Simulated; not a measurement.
Coulomb parameter of the 5f shell of the curium ion Cm3+ in the model configuration [Rn] 5f6 7s1, as a second difference U = [E(n + 0.25) + E(n - 0.25) - 2 E(n)] / (0.25)^2 with all orbitals relaxed. "Bare": the charge of the atom changes with n. "Screened": the 7s shell takes up the change at fixed total charge, which measures U(5f,5f) + U(7s,7s) - 2 U(5f,7s). All-electron calculation, Dirac Kohn-Sham, BLYP, spin-unpolarised, spherical densities, point nucleus; open shells are shared between the two j in proportion to 2j + 1. Program: a radial shooting solver on a logarithmic mesh with Libxc functionals.

case                 configuration  E - E(n) (eV)
start                 [Rn] 5f6 7s1          0.000
bare +0.25         [Rn] 5f6.25 7s1         -8.598
bare -0.25         [Rn] 5f5.75 7s1          9.550
screened +0.25  [Rn] 5f6.25 7s0.75         -2.610
screened -0.25  [Rn] 5f5.75 7s1.25          2.893

U(bare) = 15.241 eV, U(screened by 7s) = 4.532 eV.

Run times: 5 timed runs behind this needed 0.17 to 0.18 s of wall time each (median 0.18 s), on one thread (processor not recorded).
